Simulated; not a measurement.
```xyz
9

O    -1.093    1.072   -1.551
Si    0.081    0.316   -0.690
Sb    0.824    1.232    1.519
C    -0.385   -0.576    0.857
Cl    0.168   -2.195    1.243
H    -1.540    0.571   -2.237
H     1.063   -0.403   -1.533
H     2.277    0.400    1.164
H    -1.395   -0.416    1.228
```

Total charge 0; spin multiplicity 1. Sb takes the def2 core potential.

List the CAM-B3LYP/def2-TZVPP orbital energies in eV. (An estimate is asked.)

The program gave: Occupied: -2764.32, -1801.90, -523.08, -280.17, -259.05, -198.17, -197.93, -197.92, -157.36, -146.38, -109.21, -109.12, -109.07, -101.73, -101.71, -101.68, -37.20, -37.16, -37.14, -37.05, -37.03, -30.13, -25.43, -20.69, -17.46, -16.82, -14.97, -13.57, -12.99, -12.28, -11.60, -11.12, -10.18, -9.72, -8.01, -7.91. Lowest empty: -0.29, 0.31, 1.02, 1.34, 1.97, 2.36, 3.20, 3.40.
